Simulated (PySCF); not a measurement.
Isomers of C2H7BBrN. Method used: PBE0-D3(BJ)/def2-SVP geometry optimisation, gas phase (PySCF 2.14.0). One conformer each; no zero-point energy, no entropy. No frequencies were run at this level. Point groups hold within 0.08 Å.

Problem. Rank from lowest to highest electronic energy at this level (kcal/mol).
A. `CN(C)BBr`
B. `[CH2:1]=[CH:2][B@@H-:3]([NH3+:4])[Br:5]` with C1–C2–B3–N4 117°
C. `[CH3:1][CH2:2][B:3]([NH2:4])[Br:5]` with C1–C2–B3–N4 0°

Solution. C (0.0), A (20.6), B (39.4).

| SMILES | E (Eh) | E rel (kcal/mol) | dipole (D) | point group | A, B, C (MHz) |
| --- | --- | --- | --- | --- | --- |
| CCB(N)Br | -2733.37304 | 0.0 | 2.82 | Cs | 7128, 1458, 1229 |
| CN(C)BBr | -2733.34025 | 20.6 | 3.03 | Cs | 8913, 1421, 1245 |
| C=C[B@@H-]([NH3+])Br | -2733.31033 | 39.4 | 6.19 | C1 | 4926, 1665, 1324 |

Problem. As an exercise, what shares would exp(−E/RT) give at 2000 K from these electronic energies alone (no entropy, no degeneracies)?

Solution. RT = 3.974 kcal/mol: CCB(N)Br 99.4 %, CN(C)BBr 0.6 %, C=C[B@@H-]([NH3+])Br under 0.1 %.

Run times: 3 timed runs behind this (PBE0-D3(BJ)/def2-SVP geometry optimisation; inputs of 12 atoms) took 18 to 62 s of wall time each, on one thread of various Arm Neoverse and Intel Xeon processors. The hosts were shared with other jobs, which can slow a run.
